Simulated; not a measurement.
The zirconium ion Zr23+, 17 electrons, occupied as [Ne] 3p5 4f2 (not the ground configuration). Method: scalar-relativistic Kohn-Sham, Wu-Cohen GGA, spin-polarised, spherical densities, point nucleus; open shells are filled with parallel spins first (spin-orbit coupling, left out, can overturn this in heavy ions); computed with a radial shooting solver on a logarithmic mesh with Libxc functionals.

Unscreened Slater integrals over Kohn-Sham orbitals (hartree). They are taken over the spin-up orbitals.

integral,value
"F0(4f,4f)",1.3155
"F2(4f,4f)",0.72420
"F4(4f,4f)",0.48027
"F6(4f,4f)",0.35405
"F0(4f,3p)",1.5668
"F2(4f,3p)",0.67115
"G2(4f,3p)",0.53236
"G4(4f,3p)",0.35818
"F0(4f,2p)",1.6521
"F2(4f,2p)",0.16017
"G2(4f,2p)",0.029675
"G4(4f,2p)",0.019202
"F0(4f,2s)",1.6513
"G3(4f,2s)",0.033386
"F0(3p,3p)",2.2821
"F2(3p,3p)",1.1515
"F0(3p,2p)",3.0276
"F2(3p,2p)",0.74914
"G0(3p,2p)",0.29852
"G2(3p,2p)",0.32632
"F0(3p,2s)",2.9397
"G1(3p,2s)",0.23587
"F0(2p,2p)",6.5144
"F2(2p,2p)",3.0932
"F0(2p,2s)",5.9677
"G1(2p,2s)",3.3977
"F0(2s,2s)",5.6211

Derived for the open shells (J is the average intra-shell exchange parameter used in DFT+U). 3p: J = F2/5 = 0.2303 hartree. 4f: F4/F2 = 0.663, F6/F2 = 0.489, J = (286 F2 + 195 F4 + 250 F6)/6435 = 0.06050 hartree.

The calculation behind this took 0.12 s of wall time on one thread (processor not recorded).
